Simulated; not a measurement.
Gas-phase electronic energies from the program, PBE0-D4/def2-TZVP geometries. CBS: MP2 limit from def2 TZ/QZ plus the TZ coupled-cluster correction, frozen cores. DFT in def2-TZVPP. B3LYP here is the variant with VWN-RPA as its local correlation; programs differ in this. For Ge, Se outer-core shells are correlated without core-valence functions, which leaves a few kJ/mol of doubt a bond. Scalar relativity is left out up to krypton. One conformer a species, not always the lowest.

Reaction (substitution at a C–B bond): `CBCC(O)=S` + `[CH3][GeH]([OH])[SeH]` → `C[O][GeH]([CH3])[SeH]` + `BCC(O)=S`

Task: Is it downhill or uphill in electronic energy at CCSD(T)/CBS, and by how much? (Best estimate.)

Result: the program gave: Uphill: ΔE = +27.2 kcal/mol.

Task: What do these levels give: PBE-D4, r2SCAN-D4, PBE0-D4, ωB97M-V, B2PLYP, PBE0, B3LYP, SCS-MP2/def2-TZVPP, CCSD/def2-TZVPP, MP2/def2-QZVPP, SCS-MP2/def2-QZVPP, HF/CBS(def2)? (An estimate is asked.)

Result: The calculation gave: PBE-D4 27.4, r2SCAN-D4 28.1, PBE0-D4 27.8, ωB97M-V 27.3, B2PLYP 26.9, PBE0 28.3, B3LYP 26.8, SCS-MP2/def2-TZVPP 26.1, CCSD/def2-TZVPP 26.5, MP2/def2-QZVPP 28.1, SCS-MP2/def2-QZVPP 26.6, HF/CBS(def2) 24.9 kcal/mol.

Largest T1 diagnostic among the species: 0.016.

The D4 term adds −0.9 kcal/mol with B3LYP and −0.5 kcal/mol with PBE0; it sums over pairs of atoms, weighted by their polarisabilities, and B3LYP, whose exchange is more repulsive, gets the larger term. In def2-TZVPP, CCSD(T) changes the Hartree–Fock value by +1.5 kcal/mol (the triples alone add −0.1 kcal/mol) and MP2 changes it by +2.7 kcal/mol.

Wall-clock times of runs on species here (10 to 13 atoms): PBE-D4/def2-TZVPP single point (4 runs), 2.4 to 12 s each on 2 to 4 threads, plus one NVIDIA H100 GPU for one of the runs; CCSD(T)/def2-TZVPP single point (4 runs), 23 s to 16 min each on 2 to 4 threads, plus one NVIDIA H100 GPU for one of the runs. They ran on various AMD EPYC and Arm Neoverse processors. The hosts and some GPUs were shared, and the program was a development build.
